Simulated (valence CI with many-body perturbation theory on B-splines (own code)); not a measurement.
# Energy levels of Md LXXXVII

Computed by relativistic CI+MBPT: five valence electrons over a frozen Dirac-Fock core [Ne], a basis of 9 s, 9 p, 8 d, 6 f, 3 g, 1 h functions for each j, with the one-electron correlation potential Σ1, the two-electron term Σ2, the three-electron term Σ3, Breit, model QED; selected CI, second order for the rest (own B-spline code, finite nucleus).

No measured spectrum was set against this ion. As an estimate, large intervals hold to a few tenths of a per cent, small ones and those within an open d or f shell to about a per cent. Among the levels kept, up to 620 cm⁻¹ of a level comes from second order outside the variational space, and about a tenth of that is noise between levels of different J, which matters for small intervals.

Levels 46 to 53 of 53, with energies above the lowest level, (3s^2 3p1/2^2 3p3/2) J=3/2. "Leading %" is the weight of the configuration and term that name the level; weights of strongly mixed levels are sums over their largest components and can fall short. In the jj column 3d3/2^4 stands for four electrons in 3d with j = 3/2. Lifetimes count E1, E2, E3, M1 and M2 decay at the calculated energies, and are blank where another channel may lead or the interval is too uncertain; long ones can be off by a factor of two.

```json
{"No.": "46", "Configuration": "3s.3p3.3d", "Term": "2P°", "J": "3/2", "E (eV)": "2716.3", "Leading %": "25", "Leading jj": "3s 3p1/2^2 3p3/2 3d5/2 (77 %)", "Lifetime": "101 fs", "g": "1.341"}
{"No.": "47", "Configuration": "3s2.3p.3d2", "Term": "4G°", "J": "5/2", "E (eV)": "2719.6", "Leading %": "13", "Leading jj": "3s^2 3p1/2 3d3/2 3d5/2 (61 %)", "Lifetime": "167 fs", "g": "1.048"}
{"No.": "48", "Configuration": "3s2.3p.3d2", "Term": "4D°", "J": "3/2", "E (eV)": "2723.6", "Leading %": "43", "Leading jj": "3s^2 3p1/2 3d3/2 3d5/2 (96 %)", "Lifetime": "341 fs", "g": "1.124"}
{"No.": "49", "Configuration": "3s2.3p.3d2", "Term": "2H°", "J": "9/2", "E (eV)": "2727.6", "Leading %": "56", "Leading jj": "3s^2 3p1/2 3d3/2 3d5/2 (99 %)", "Lifetime": "604 fs", "g": "0.988"}
{"No.": "50", "Configuration": "3s2.3p.3d2", "Term": "4P°", "J": "1/2", "E (eV)": "2729.4", "Leading %": "43", "Leading jj": "3s^2 3p1/2 3d3/2 3d5/2 (88 %)", "Lifetime": "486 fs", "g": "1.649"}
{"No.": "51", "Configuration": "3s2.3p.3d2", "Term": "4D°", "J": "5/2", "E (eV)": "2791.3", "Leading %": "13", "Leading jj": "3s^2 3p1/2 3d3/2 3d5/2 (68 %)", "Lifetime": "10.0 fs", "g": "1.132"}
{"No.": "52", "Configuration": "3s2.3p.3d2", "Term": "2F°", "J": "7/2", "E (eV)": "2793.0", "Leading %": "40", "Leading jj": "3s^2 3p1/2 3d3/2 3d5/2 (81 %)", "Lifetime": "11.7 fs", "g": "1.098"}
{"No.": "53", "Configuration": "3s2.3p.3d2", "Term": "2P°", "J": "3/2", "E (eV)": "2804.4", "Leading %": "22", "Leading jj": "3s^2 3p1/2 3d3/2 3d5/2 (75 %)", "Lifetime": "10.0 fs", "g": "1.295"}
```

Cost: the calculation behind this took 2.9 min (wall time) on one thread of Arm Neoverse V1. The host was shared, so the time is rough.
